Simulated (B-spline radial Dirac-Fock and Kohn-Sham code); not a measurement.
## Po¹³⁺: scattering cross sections and density moments

System: polonium as Po¹³⁺ in the configuration 1s2 2s2 2p6 3s2 3p6 3d10 4s2 4p6 4d10 4f14 5s2 5p6 5d3.

Calculated with a B-spline atomic structure program, using Dirac-Fock densities.

| Property | Result |
| --- | --- |
| Sum of ⟨r⟩ | 26.33 bohr |
| Sum of ⟨r²⟩ | 16.64 bohr² |
| Sum of ⟨1/r⟩ | 662.90 per bohr |
| Langevin diamagnetic susceptibility | -13.2 × 10⁻⁶ cm³/mol |
| Lamb shielding (α²/3)Σ⟨1/r⟩ | 11770 ppm |

Coherent scattering is the Thomson cross section weighted by f₀², without anomalous dispersion; incoherent scattering is Klein-Nishina weighted by S. The Lamb formula is the non-relativistic shielding expression. Electron correlation is left out. A dash stands where the photon energy is too low for the approximation behind that column; near and below the binding energies the other columns are rough too.

```
hν (keV)  coherent (b)  incoherent (b)  incoherent per electron (b)
       1          3316               –                            –
       5          2643           4.037                       0.0569
      10          1721           9.478                        0.133
 17.4793         978.1           15.36                        0.216
      50         236.1           26.17                        0.369
     200         22.80           26.28                        0.370
     500         4.184           19.91                        0.280
    1000         1.097           14.81                        0.209
```

Incoherent scattering overtakes coherent scattering between 50 and 200 keV.
